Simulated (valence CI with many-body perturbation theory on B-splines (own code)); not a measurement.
# Rn²⁰⁺: electric-dipole lines

Calculated by relativistic CI+MBPT: six valence electrons over a frozen Dirac-Fock core [Kr] 4d10 4f14, radial functions for each j: 9 s, 9 p, 8 d, 6 f, 3 g, 1 h, with the one-electron correlation potential Σ1 (screened to all orders), the two-electron term Σ2, the three-electron term Σ3, Breit, model QED; selected single and double excitations, second order for the rest, scaled by the run's own slope (own B-spline code, finite nucleus).

No measured levels were compared; by estimate levels hold to about 250 cm⁻¹ or 0.2 % of their energy and the worst to 1 %, as in measured heavy ions of charge 2 to 7; those with d or f electrons hold less well. The list stops below the first excitations out of the core.

Lines 1 to 10 of 10 in falling wavelength, among levels below 690640 cm⁻¹, chosen from the strongest by gf and those to the six lowest levels. Wavelengths and rates use the calculated energies, so an error of 1000 cm⁻¹ moves a line at 306.2 Å by 0.31 % and its rate by three times that or more. Electric multipoles are in the length gauge, E1 and E2 with the static RPA response of the core. Weak lines are less certain than strong ones. Lines between different terms over intervals too small for the method are left out, as are lines whose strength nearly cancels. The highest levels of a list are the least certain.

Levels are named by their leading jj configuration (3d3/2^4 stands for four electrons in 3d with j = 3/2), which in mixed levels can hold well under half, so a name can repeat and another be missing.

```tsv
λ vac (Å)	Upper	Lower	A (s⁻¹)	log gf	Branch %
306.2	(5s^2 5p1/2^2 5p3/2 5d3/2) J=2	(5s^2 5p1/2 5p3/2^3) J=2	4.56e+07	-2.49	1.2
298.5	(5s^2 5p1/2^2 5p3/2 5d3/2) J=1	(5s^2 5p1/2 5p3/2^3) J=2	2.72e+08	-1.96	4.5
292.7	(5s^2 5p1/2^2 5p3/2 5d3/2) J=3	(5s^2 5p1/2 5p3/2^3) J=2	5.12e+06	-3.34	6.2
289.3	(5s^2 5p1/2^2 5p3/2 5d3/2) J=2	(5s^2 5p1/2 5p3/2^3) J=1	4.63e+07	-2.54	1.2
282.4	(5s^2 5p1/2^2 5p3/2 5d3/2) J=1	(5s^2 5p1/2 5p3/2^3) J=1	3.07e+07	-2.96	0.5
279.8	(5s^2 5p1/2^2 5p3/2 5d3/2) J=0	(5s^2 5p1/2 5p3/2^3) J=1	3.70e+07	-3.36	100.0
156.9	(5s^2 5p1/2^2 5p3/2 5d3/2) J=1	(5s^2 5p1/2^2 5p3/2^2) J=0	1.15e+09	-1.90	19.1
150.2	(5s^2 5p1/2^2 5p3/2 5d3/2) J=2	(5s^2 5p1/2^2 5p3/2^2) J=2	3.82e+09	-1.19	97.7
148.3	(5s^2 5p1/2^2 5p3/2 5d3/2) J=1	(5s^2 5p1/2^2 5p3/2^2) J=2	4.56e+09	-1.35	75.9
146.9	(5s^2 5p1/2^2 5p3/2 5d3/2) J=3	(5s^2 5p1/2^2 5p3/2^2) J=2	7.78e+07	-2.75	93.8
```

(1) How does gf follow from A for the line at 148.3 Å?

Answers

(1) gf = 1.4992 × (2J+1)_upper × A / σ², with σ = 674319 cm⁻¹ and 2J+1 = 3: gf = 0.0451.

The run behind this took 8 min (wall time) on one thread of Intel Xeon at 2.3 GHz. The host was shared, so the time is rough.
